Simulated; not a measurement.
Results of a calculation; reference values are marked as such.
Sg+, 105 electrons, occupied as [Rn] 5f14 6d3 7s2 (the NIST ground configuration).

Level of theory: scalar-relativistic Kohn-Sham, LDA (Slater exchange, VWN5 correlation), spin-unpolarised, spherical densities, finite nucleus; Fermi nuclear charge, rms radius 5.97 fm (estimated from 0.836 A^(1/3) + 0.57 fm) (a radial shooting solver on a logarithmic mesh with Libxc functionals).

Energy parts (hartree):
part                        energy
total                  -40435.0473
kinetic                 51203.1648
electron-nucleus      -105680.9844
Hartree                 14637.8309
exchange-correlation     -595.0586

Orbitals (lengths in bohr, moments of r in powers of bohr; r(90%) holds 90 % of the orbital's charge):
[
 {"orbital": "1s", "occ.": "2", "eigenvalue (hartree)": "-6085.370", "r(90%)": "0.0205", "<r^4>": "8.816e-08", "<r>": "0.01088"},
 {"orbital": "2s", "occ.": "2", "eigenvalue (hartree)": "-1206.526", "r(90%)": "0.0719", "<r^4>": "0.00001115", "<r>": "0.04561"},
 {"orbital": "2p", "occ.": "6", "eigenvalue (hartree)": "-941.0278", "r(90%)": "0.0734", "<r^4>": "0.00001217", "<r>": "0.04466"},
 {"orbital": "3s", "occ.": "2", "eigenvalue (hartree)": "-318.2943", "r(90%)": "0.175", "<r^4>": "0.0003935", "<r>": "0.1184"},
 {"orbital": "3p", "occ.": "6", "eigenvalue (hartree)": "-246.8066", "r(90%)": "0.189", "<r^4>": "0.0005385", "<r>": "0.1263"},
 {"orbital": "3d", "occ.": "10", "eigenvalue (hartree)": "-198.0517", "r(90%)": "0.179", "<r^4>": "0.0004272", "<r>": "0.1160"},
 {"orbital": "4s", "occ.": "2", "eigenvalue (hartree)": "-88.01378", "r(90%)": "0.362", "<r^4>": "0.007462", "<r>": "0.2532"},
 {"orbital": "4p", "occ.": "6", "eigenvalue (hartree)": "-64.81407", "r(90%)": "0.403", "<r^4>": "0.01141", "<r>": "0.2798"},
 {"orbital": "4d", "occ.": "10", "eigenvalue (hartree)": "-46.24792", "r(90%)": "0.425", "<r^4>": "0.01390", "<r>": "0.2888"},
 {"orbital": "4f", "occ.": "14", "eigenvalue (hartree)": "-28.20622", "r(90%)": "0.422", "<r^4>": "0.01324", "<r>": "0.2763"},
 {"orbital": "5s", "occ.": "2", "eigenvalue (hartree)": "-21.61749", "r(90%)": "0.711", "<r^4>": "0.1136", "<r>": "0.5056"},
 {"orbital": "5p", "occ.": "6", "eigenvalue (hartree)": "-14.00604", "r(90%)": "0.821", "<r^4>": "0.2006", "<r>": "0.5792"},
 {"orbital": "5d", "occ.": "10", "eigenvalue (hartree)": "-7.43930", "r(90%)": "0.957", "<r^4>": "0.3663", "<r>": "0.6616"},
 {"orbital": "5f", "occ.": "14", "eigenvalue (hartree)": "-1.43640", "r(90%)": "1.33", "<r^4>": "1.446", "<r>": "0.8620"},
 {"orbital": "6s", "occ.": "2", "eigenvalue (hartree)": "-3.68013", "r(90%)": "1.53", "<r^4>": "2.407", "<r>": "1.080"},
 {"orbital": "6p", "occ.": "6", "eigenvalue (hartree)": "-1.82732", "r(90%)": "1.96", "<r^4>": "6.524", "<r>": "1.365"},
 {"orbital": "6d", "occ.": "3", "eigenvalue (hartree)": "-0.44557", "r(90%)": "3.30", "<r^4>": "51.45", "<r>": "2.152"},
 {"orbital": "6f", "occ.": "0", "eigenvalue (hartree)": "-0.03519", "r(90%)": "21.5", "<r^4>": "84860", "<r>": "13.85"},
 {"orbital": "7s", "occ.": "2", "eigenvalue (hartree)": "-0.53124", "r(90%)": "4.01", "<r^4>": "111.7", "<r>": "2.780"},
 {"orbital": "7p", "occ.": "0", "eigenvalue (hartree)": "-0.25764", "r(90%)": "5.72", "<r^4>": "459.2", "<r>": "3.930"},
 {"orbital": "7d", "occ.": "0", "eigenvalue (hartree)": "-0.07786", "r(90%)": "11.4", "<r^4>": "7074", "<r>": "7.563"}
]

The highest occupied level is 6d at -12.125 eV. The electron density at the nucleus is 2.33e+07 e/bohr^3 (large components only).

Cost: the calculation behind this needed 0.2 s of wall time on one thread (processor not recorded).
